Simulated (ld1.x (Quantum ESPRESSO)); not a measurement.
Building the PAW potential for americium (Am) (LDA (PZ), scalar-relativistic).

```json
{
  "Element": "Am",
  "Generator": "ld1.x (Quantum ESPRESSO) 7.5",
  "Type": "PAW",
  "Functional": "LDA (PZ)",
  "Relativity": "scalar-relativistic",
  "Frozen core": "[Xe] 4f14 5d10 5f7",
  "Valence charge": "10",
  "Reference configuration": "6s2 6p6 6d0 7s2 7p0",
  "Partial waves": "6s (bound): rcut 1.56, rcutus 1.66 bohr; 7s (bound): rcut 1.56, rcutus 1.66 bohr; 6p (bound): rcut 2.45, rcutus 2.70 bohr; 7p (bound, empty): rcut 2.45, rcutus 2.70 bohr; 6d (bound, empty): rcut 3.10, rcutus 4.05 bohr; 6d channel at 2.05 Ry: rcut 3.10, rcutus 4.05 bohr",
  "Local potential": "all-electron potential smoothed inside 2.20 bohr (lloc = -1)",
  "Core correction": "a·sin(br)/r model core, default radius (ld1.x builds one for every PAW set, though the input has nlcc=.false.)",
  "Augmentation charge": "BESSEL, radius 1.80 bohr"
}
```

All-electron outer shells of the reference configuration (LDA (PZ), scalar-relativistic, ld1.x):

```json
{"shell": "5d", "level (eV)": "-111.20", "outermost node (bohr)": "0.41", "outermost maximum (bohr)": "0.75"}
{"shell": "6s", "level (eV)": "-51.07", "outermost node (bohr)": "0.73", "outermost maximum (bohr)": "1.26"}
{"shell": "6p", "level (eV)": "-23.03", "outermost node (bohr)": "0.83", "outermost maximum (bohr)": "1.52"}
{"shell": "7s", "level (eV)": "-4.07", "outermost node (bohr)": "1.66", "outermost maximum (bohr)": "3.39"}
{"shell": "5f", "level (eV)": "-2.68", "outermost node (bohr)": "0.41", "outermost maximum (bohr)": "0.96"}
{"shell": "6d", "level (eV)": "-1.35", "outermost node (bohr)": "1.01", "outermost maximum (bohr)": "2.45"}
{"shell": "7p", "level (eV)": "-1.00", "outermost node (bohr)": "2.15", "outermost maximum (bohr)": "5.12"}
```

**Question.** Is the overlap operator S = 1 + Σ q|β⟩⟨β| positive definite (Bessel basis up to 400 Ry)?

**Answer.** No: its lowest eigenvalue is -0.067, in the p channel, so the generalised eigenproblem breaks down once the basis is large enough.

Its largest configuration-test error is -27 meV (6s2 6p6 6d0 7s1 7p0). Test run stopped at test 2 of 9 (negative rho).

The ghost test of this file was not conclusive. Its overlap operator is not positive definite in a basis up to 400 Ry (lowest eigenvalue p -0.07), so the file is unfit for use: the generalised eigenproblem breaks down once the basis is large enough, and its test numbers describe a broken file.

Cost: the calculation behind this took 4.8 s of wall time on one thread (processor not recorded).
